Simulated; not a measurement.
Db3+, 102 electrons, occupied as [Xe] 4f14 5d10 5f14 6s1 6p6 6d2 7d1 (not the ground configuration). All-electron calculation, Dirac Kohn-Sham, BLYP, spin-unpolarised, spherical densities, point nucleus; open shells fill j = l - 1/2 first. Program: a radial shooting solver on a logarithmic mesh with Libxc functionals.

X-ray form factor f0, the Fourier transform of the density (f0(0) = 102):

sin(theta)/lambda (1/angstrom),f0 (electrons)
0.05,100.807
0.1,97.888
0.15,94.135
0.2,89.849
0.25,85.210
0.3,80.495
0.4,71.669
0.5,64.147
0.6,57.896
0.8,48.315
1,41.425
1.25,35.099
1.5,30.134
2,22.325

Cost: the run behind this took 0.25 s (wall time) on one thread (processor not recorded).
